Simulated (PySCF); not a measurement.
Record of a relaxation.

Compound: TcEt(CO)5, C7H5O5Tc (singlet state).
Bonds: Tc1–C2, Tc1–C9, Tc1–C11, Tc1–C13, Tc1–C15, Tc1–C17, C2–C3, C9–O10, C11–O12, C13–O14, C15–O16, C17–O18. Hydrogens: H4, H5 on C2; H6, H7, H8 on C3.

Method: PBE0-D3(BJ)/def2-SVP geometry optimisation, gas phase, def2 core potentials past Kr (PySCF); density fitting, grid level 1; the optimiser is geomeTRIC in internal coordinates, started from a GFN2-xTB structure with every atom displaced at random (about 0.03 Å). 6 of its 13 geometries are shown. The frame can shift and turn from step to step; on so coarse a grid that alone can change the energy by a few meV, and forces under 0.02 eV/Å are noise.

Step 0: E = -19743.4091 eV, largest atomic force 7.669 eV/Å
```
atom  x, y, z in Å  |  force x, y, z in eV/Å
Tc1    -0.199    0.032   -0.959   -3.974   4.842  -0.224
C2     -0.251    0.195    1.336    3.811   1.301  -2.004
C3      0.881   -0.475    2.027    3.464   1.110   0.298
H4     -1.048   -0.235    1.736   -4.629  -2.039   1.452
H5     -0.262    1.230    1.650   -0.089   0.694  -0.101
H6      0.810   -0.359    3.127   -0.097  -0.112  -0.080
H7      1.030   -1.536    1.822   -0.245  -0.383  -0.120
H8      1.939    0.009    1.772   -1.946  -0.839   0.423
C9     -0.329    0.017   -2.874    0.532  -1.113  -3.935
O10    -0.372   -0.078   -4.042   -0.090   0.535   3.002
C11     1.655    0.313   -0.875    5.912   0.013   0.453
O12     2.825    0.479   -0.783   -4.165  -0.364  -0.381
C13    -2.277   -0.014   -0.746    2.200  -0.725   0.155
O14    -3.354   -0.107   -0.447   -1.589   0.161   0.140
C15    -0.448    2.020   -0.872   -0.008   7.513   1.544
O16    -0.539    3.220   -0.689    0.379  -7.348  -1.262
C17    -0.085   -1.785   -0.693    0.671  -4.598   1.155
O18    -0.033   -2.908   -0.412   -0.136   1.351  -0.517
```

Step 2: E = -19744.8232 eV, largest atomic force 0.998 eV/Å
```
atom  x, y, z in Å  |  force x, y, z in eV/Å
Tc1    -0.282    0.116   -0.942   -0.414   0.190   0.072
C2     -0.224    0.199    1.345   -0.014  -0.161   0.118
C3      0.973   -0.479    1.999   -0.027   0.008   0.202
H4     -1.151   -0.265    1.730    0.094   0.130  -0.127
H5     -0.246    1.254    1.659   -0.083  -0.008  -0.060
H6      0.919   -0.418    3.102   -0.061  -0.057  -0.030
H7      1.066   -1.546    1.738   -0.053   0.008   0.067
H8      1.926   -0.010    1.725    0.096   0.072  -0.010
C9     -0.354    0.010   -2.900    0.230  -0.105   0.244
O10    -0.406   -0.064   -4.039   -0.032   0.018  -0.233
C11     1.661    0.334   -0.757    0.069  -0.006  -0.453
O12     2.783    0.490   -0.637    0.186   0.022   0.081
C13    -2.268   -0.039   -0.788    0.566   0.030   0.309
O14    -3.383   -0.124   -0.586   -0.367  -0.021  -0.100
C15    -0.426    2.095   -0.887   -0.057  -0.994   0.060
O16    -0.502    3.217   -0.763   -0.040   0.938   0.027
C17    -0.109   -1.824   -0.594   -0.137  -0.106  -0.157
O18    -0.032   -2.929   -0.326    0.047   0.043  -0.010
```

Step 5: E = -19744.8860 eV, largest atomic force 0.080 eV/Å
```
atom  x, y, z in Å  |  force x, y, z in eV/Å
Tc1    -0.266    0.114   -0.937   -0.057   0.050   0.007
C2     -0.236    0.196    1.349    0.007   0.003  -0.006
C3      0.939   -0.462    2.056    0.012   0.023   0.001
H4     -1.174   -0.259    1.702    0.004  -0.003   0.002
H5     -0.291    1.255    1.644   -0.006   0.005  -0.006
H6      0.830   -0.390    3.153    0.007  -0.002   0.003
H7      1.035   -1.534    1.819    0.001  -0.001   0.004
H8      1.902    0.012    1.805   -0.019  -0.012   0.002
C9     -0.333    0.020   -2.894   -0.007  -0.032  -0.011
O10    -0.380   -0.041   -4.036    0.011   0.007   0.024
C11     1.707    0.319   -0.882    0.018   0.018  -0.011
O12     2.838    0.454   -0.833   -0.065  -0.020   0.008
C13    -2.234   -0.047   -0.712    0.073   0.001   0.032
O14    -3.353   -0.132   -0.517    0.021  -0.004  -0.037
C15    -0.438    2.087   -0.849    0.011   0.001   0.067
O16    -0.531    3.216   -0.723   -0.005  -0.054  -0.036
C17    -0.085   -1.838   -0.647   -0.009  -0.037  -0.024
O18     0.013   -2.951   -0.421    0.003   0.057  -0.020
```

Step 7: E = -19744.8871 eV, largest atomic force 0.044 eV/Å
```
atom  x, y, z in Å  |  force x, y, z in eV/Å
Tc1    -0.269    0.114   -0.934    0.035  -0.022   0.003
C2     -0.236    0.199    1.353   -0.006   0.007   0.000
C3      0.942   -0.453    2.060   -0.016  -0.006  -0.001
H4     -1.173   -0.259    1.708    0.007  -0.004  -0.005
H5     -0.294    1.258    1.645   -0.003  -0.003   0.001
H6      0.837   -0.379    3.157    0.001   0.002   0.000
H7      1.039   -1.526    1.826    0.001  -0.001   0.001
H8      1.903    0.020    1.804    0.011   0.003  -0.001
C9     -0.331    0.022   -2.891   -0.010   0.001   0.007
O10    -0.372   -0.035   -4.033    0.007  -0.001  -0.010
C11     1.703    0.315   -0.875   -0.020   0.022  -0.005
O12     2.833    0.443   -0.820    0.032  -0.005   0.004
C13    -2.230   -0.054   -0.719   -0.040  -0.003   0.017
O14    -3.352   -0.143   -0.542   -0.001  -0.008  -0.011
C15    -0.447    2.082   -0.835    0.013  -0.009   0.009
O16    -0.546    3.210   -0.710   -0.010   0.034  -0.005
C17    -0.084   -1.840   -0.664   -0.008   0.010  -0.001
O18     0.020   -2.955   -0.453    0.006  -0.018  -0.006
```

Step 10: E = -19744.8871 eV, largest atomic force under 0.02 eV/Å
```
atom  x, y, z in Å  |  force x, y, z in eV/Å
Tc1    -0.266    0.119   -0.929   -0.004   0.003  -0.001
C2     -0.243    0.191    1.356    0.001   0.000  -0.001
C3      0.937   -0.456    2.064    0.003  -0.002   0.002
H4     -1.176   -0.278    1.704   -0.003  -0.002   0.000
H5     -0.312    1.248    1.656   -0.002  -0.001   0.001
H6      0.829   -0.386    3.162   -0.001  -0.001   0.000
H7      1.040   -1.528    1.827   -0.001   0.000   0.000
H8      1.897    0.022    1.813   -0.001   0.001  -0.001
C9     -0.319    0.037   -2.887    0.006   0.003  -0.003
O10    -0.350   -0.016   -4.029   -0.002   0.001   0.002
C11     1.703    0.333   -0.863    0.004  -0.003   0.007
O12     2.834    0.462   -0.802   -0.002   0.006  -0.002
C13    -2.229   -0.069   -0.726    0.005  -0.001  -0.012
O14    -3.352   -0.176   -0.566   -0.004  -0.002   0.008
C15    -0.459    2.087   -0.827   -0.003  -0.006  -0.004
O16    -0.569    3.215   -0.710   -0.001   0.004   0.005
C17    -0.067   -1.836   -0.678    0.004  -0.001  -0.001
O18     0.046   -2.954   -0.487    0.000   0.002   0.000
```

Step 12: E = -19744.8870 eV, largest atomic force under 0.02 eV/Å
```
atom  x, y, z in Å  |  force x, y, z in eV/Å
Tc1    -0.265    0.120   -0.929   -0.001   0.000  -0.003
C2     -0.245    0.189    1.356   -0.003  -0.004   0.001
C3      0.935   -0.458    2.065   -0.002  -0.001   0.000
H4     -1.178   -0.283    1.701    0.001   0.000  -0.001
H5     -0.317    1.245    1.657   -0.002  -0.001   0.001
H6      0.825   -0.390    3.162   -0.001  -0.001   0.000
H7      1.040   -1.529    1.826    0.000   0.000   0.000
H8      1.894    0.022    1.815    0.001   0.001   0.000
C9     -0.315    0.041   -2.887    0.006   0.003   0.000
O10    -0.344   -0.011   -4.030   -0.001   0.001  -0.001
C11     1.704    0.339   -0.859    0.004   0.000   0.002
O12     2.834    0.470   -0.798    0.002   0.005   0.001
C13    -2.227   -0.072   -0.729   -0.001  -0.001  -0.003
O14    -3.350   -0.182   -0.568   -0.004  -0.001   0.003
C15    -0.462    2.088   -0.824   -0.003  -0.005  -0.003
O16    -0.574    3.216   -0.705   -0.002   0.006   0.005
C17    -0.062   -1.834   -0.682    0.002  -0.001  -0.002
O18     0.052   -2.952   -0.493    0.001   0.000   0.001
```

Task: Summarise the path.

Result: The energy falls by 34.08 kcal/mol from step 0 to step 12; nine tenths of that is first reached at step 1. It never rises by more than 0.2 meV. The largest force goes from 7.669 to under 0.02 eV/Å. Among the bonds Tc1–C17 changes most, from 1.839 to 1.981 Å; the atoms move by 0.067 Å rms after alignment.

Task: Follow the three bonds and two angles with the largest change from start to end.

Result: 
```tsv
step	E above end (kcal/mol)	largest force (eV/Å)	Tc1–C17 (Å)	C2–H4 (Å)	Tc1–C13 (Å)	Tc1–C13–O14 (°)	Tc1–C2–H4 (°)
0	34.08	7.669	1.839	0.990	2.090	169.7	113.0
1	2.51	1.554	1.974	1.094	2.050	172.8	108.8
2	1.47	0.998	1.978	1.106	1.998	174.2	108.2
3	0.55	0.358	1.976	1.106	1.962	175.7	106.8
4	0.19	0.388	1.980	1.101	1.989	176.3	107.0
5	0.02	0.080	1.982	1.101	1.988	176.6	107.1
6	0.02	0.107	1.981	1.102	1.978	177.0	107.2
7	0.00	0.044	1.981	1.101	1.979	177.3	107.1
8	-0.01	0.047	1.981	1.101	1.984	177.5	107.1
9	-0.01	0.024	1.981	1.101	1.983	177.7	107.1
10	0.00	under 0.02	1.981	1.101	1.982	177.8	107.1
11	0.00	under 0.02	1.981	1.101	1.982	177.7	107.1
12	0.00	under 0.02	1.981	1.101	1.982	177.7	107.1
```

The cost below is that of the whole optimisation. The run took 14 min of wall time on one thread, Arm Neoverse N1 (aarch64), no GPU, shared host with 64 logical CPUs at a one-minute load of 54, and the process peaked at 1.4 GiB of memory.
